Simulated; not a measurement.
An input meant for CdCl₂⁺ (charge 1, doublet).

```yaml
crystal:
  periodic: [true, true, true]
  atoms:
    - {symbol: Cd, position_ang: [-0.000723, -0.000416, -0.000010]}
    - {symbol: Cl, position_ang: [-0.015989, -0.020293, 2.263945]}
    - {symbol: Cl, position_ang: [0.016712, 0.020709, -2.263935]}
basis:
  gaussian: {orbitals: def2-TZVP, nuclear_model: gaussian}
total_charge: 1
magnetization: {spin_polarized: true, initial_magnetization: 1}
hamiltonian: {xc: {name: wB97}}
```

```sh
$ dft run in.yaml --threads 4 --pin off --events-out ev --progress --plain --max-ram 3916MiB
```

It prints (some lines left out):

```
Error: YAML parse error: error: line 2 column 3: crystal: missing field `lattice` (a structure is typed as `lattice` and `atoms`, a molecule's as `atoms` in Å alone, or read from a run's directory, `checkpoint`)
 --> <input>:2:3
1 | crystal:
2 |   periodic: [true, true, true]
3 |   atoms:
4 |     - {symbol: Cd, position_ang: [-0.000723, -0.000416, -0.000010]}
```

In this input the species is marked periodic without a cell. The program refused the input.

Time and hardware: the run behind this (3 atoms in its input) lasted 0.05 s of wall time on 4 threads of Arm Neoverse V1. The host was shared with other jobs. The program was a development build.
